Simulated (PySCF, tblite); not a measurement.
Isomers of C6H13FOSi2. Computed values, GFN2-xTB/tblite, gas phase, harmonic and unscaled. This tight-binding method is rough: wavenumbers can miss measured ones by several per cent, in bad cases by 10 to 20. Modes of hydrogen on silicon can be 10 to 20 % off. One conformer each.

Electronic energies: PBE0/pcSseg-1 single points on the GFN2-xTB geometries (PySCF, gas phase).

```json
{"SMILES": "C=C[C@@H]1[C@@H](F)CC[Si@H]1O[SiH3]", "electronic energy, lowest = 0 (kJ/mol)": "113.7"}
{"SMILES": "C=CC[C@@H]1C[C@H]([Si@@H](F)[SiH3])O1", "electronic energy, lowest = 0 (kJ/mol)": "308.1"}
{"SMILES": "CO/C([SiH3])=C(\\F)[SiH2]C1CC1", "electronic energy, lowest = 0 (kJ/mol)": "488.2"}
{"SMILES": "C=C[Si@@H]1[C@@H](CF)C[Si@@H]1OC", "electronic energy, lowest = 0 (kJ/mol)": "313.3"}
{"SMILES": "C=C[Si@@](F)(O[SiH3])C1CCC1", "electronic energy, lowest = 0 (kJ/mol)": "0.0"}
{"SMILES": "C=C[C@@H](F)/C(=C\\[SiH3])CO[SiH3]", "electronic energy, lowest = 0 (kJ/mol)": "398.3"}
{"SMILES": "CCO[C@@H](F)[Si@@H]1CC=C[SiH2]1", "electronic energy, lowest = 0 (kJ/mol)": "326.3"}
{"SMILES": "CCCOC1=C(C)[Si@H](F)[SiH2]1", "electronic energy, lowest = 0 (kJ/mol)": "195.7"}
```

Question: How do GFN2-xTB zero-point energies change the relative energies?

Answer: 
| SMILES | ZPE (kJ/mol) | of it from modes above 1550 cm⁻¹ | electronic (kJ/mol) | with ZPE, lowest = 0 (kJ/mol) | lowest mode (cm⁻¹) | rings |
| --- | --- | --- | --- | --- | --- | --- |
| C=C[Si@@](F)(O[SiH3])C1CCC1 | 454.8 | 231.4 | 0.0 | 0.0 | 20i | 1 |
| C=C[C@@H]1[C@@H](F)CC[Si@H]1O[SiH3] | 449.8 | 226.8 | 113.7 | 108.6 | 20 | 1 |
| CCCOC1=C(C)[Si@H](F)[SiH2]1 | 454.5 | 227.6 | 195.7 | 195.3 | 14 | 1 |
| C=CC[C@@H]1C[C@H]([Si@@H](F)[SiH3])O1 | 447.4 | 225.4 | 308.1 | 300.7 | 23 | 1 |
| C=C[Si@@H]1[C@@H](CF)C[Si@@H]1OC | 456.1 | 232.5 | 313.3 | 314.6 | 35 | 1 |
| CCO[C@@H](F)[Si@@H]1CC=C[SiH2]1 | 450.8 | 226.9 | 326.3 | 322.3 | 13 | 1 |
| C=C[C@@H](F)/C(=C\[SiH3])CO[SiH3] | 429.8 | 227.4 | 398.3 | 373.3 | 19 | 0 |
| CO/C([SiH3])=C(\F)[SiH2]C1CC1 | 436.7 | 222.5 | 488.2 | 470.0 | 13 | 1 |

The zero-point energies span 26.3 kJ/mol, from `C=C[C@@H](F)/C(=C\[SiH3])CO[SiH3]` to `C=C[Si@@H]1[C@@H](CF)C[Si@@H]1OC`. Slightly imaginary modes are left out of the zero-point energy: `C=C[Si@@](F)(O[SiH3])C1CCC1` 19.8i cm⁻¹. The order is unchanged.

Question: And how do the electronic energies of GFN2-xTB itself compare?

Answer: `C=C[Si@@](F)(O[SiH3])C1CCC1` 0.0; `C=C[C@@H]1[C@@H](F)CC[Si@H]1O[SiH3]` 72.9; `CCCOC1=C(C)[Si@H](F)[SiH2]1` 276.6; `C=CC[C@@H]1C[C@H]([Si@@H](F)[SiH3])O1` 290.4; `C=C[Si@@H]1[C@@H](CF)C[Si@@H]1OC` 401.7; `CCO[C@@H](F)[Si@@H]1CC=C[SiH2]1` 439.1; `C=C[C@@H](F)/C(=C\[SiH3])CO[SiH3]` 306.1; `CO/C([SiH3])=C(\F)[SiH2]C1CC1` 470.0 kJ/mol, lowest = 0. Against the energies above, taken from the same isomer `C=C[Si@@](F)(O[SiH3])C1CCC1`, the largest difference is 112.8 kJ/mol.

Wall-clock times with 23 atoms in the input: PBE0/pcSseg-1 NMR shielding in PySCF (8 runs), 73 s to 2.1 min each. They ran on one thread of Arm Neoverse N1 or Arm Neoverse V1. Each time covers all that its run computed. The hosts were shared with other jobs.
